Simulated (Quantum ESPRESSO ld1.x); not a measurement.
Po0.625+, 83.375 electrons, occupied as [Xe] 4f14 5d10 6s1.375 6p4 (fractional occupations, a model configuration). Method: Dirac Kohn-Sham, LDA (Slater exchange, VWN5 correlation), spin-unpolarised, spherical densities, point nucleus; open shells fill j = l - 1/2 first; computed with ld1.x of Quantum ESPRESSO 7.5.

Unscreened Slater integrals over Kohn-Sham orbitals (hartree). Large and small components are both included.

integral            value
F0(6p3/2,6p3/2)   0.32629
F2(6p3/2,6p3/2)   0.17545
F0(6p3/2,6p1/2)   0.34595
G2(6p3/2,6p1/2)   0.17929
F0(6p3/2,6s1/2)   0.36964
G1(6p3/2,6s1/2)   0.21212
F0(6p3/2,5d5/2)   0.40668
F2(6p3/2,5d5/2)   0.12093
G1(6p3/2,5d5/2)  0.041858
G3(6p3/2,5d5/2)  0.036549
F0(6p3/2,5d3/2)   0.40822
F2(6p3/2,5d3/2)   0.11673
G1(6p3/2,5d3/2)  0.036832
G3(6p3/2,5d3/2)  0.033183
F0(6p1/2,6p1/2)   0.37095
F0(6p1/2,6s1/2)   0.40228
G1(6p1/2,6s1/2)   0.26640
F0(6p1/2,5d5/2)   0.45499
G3(6p1/2,5d5/2)  0.057523
F0(6p1/2,5d3/2)   0.45713
G1(6p1/2,5d3/2)  0.063168
F0(6s1/2,6s1/2)   0.44525
F0(6s1/2,5d5/2)   0.52732
G2(6s1/2,5d5/2)   0.10938
F0(6s1/2,5d3/2)   0.53072
G2(6s1/2,5d3/2)  0.099351
F0(5d5/2,5d5/2)   0.75746
F2(5d5/2,5d5/2)   0.39701
F4(5d5/2,5d5/2)   0.26614
F0(5d5/2,5d3/2)   0.77012
F2(5d5/2,5d3/2)   0.40337
G2(5d5/2,5d3/2)   0.40259
G4(5d5/2,5d3/2)   0.27008
F0(5d3/2,5d3/2)   0.78356
F2(5d3/2,5d3/2)   0.41093

The run behind this needed 1.5 s of wall time on one thread (processor not recorded).
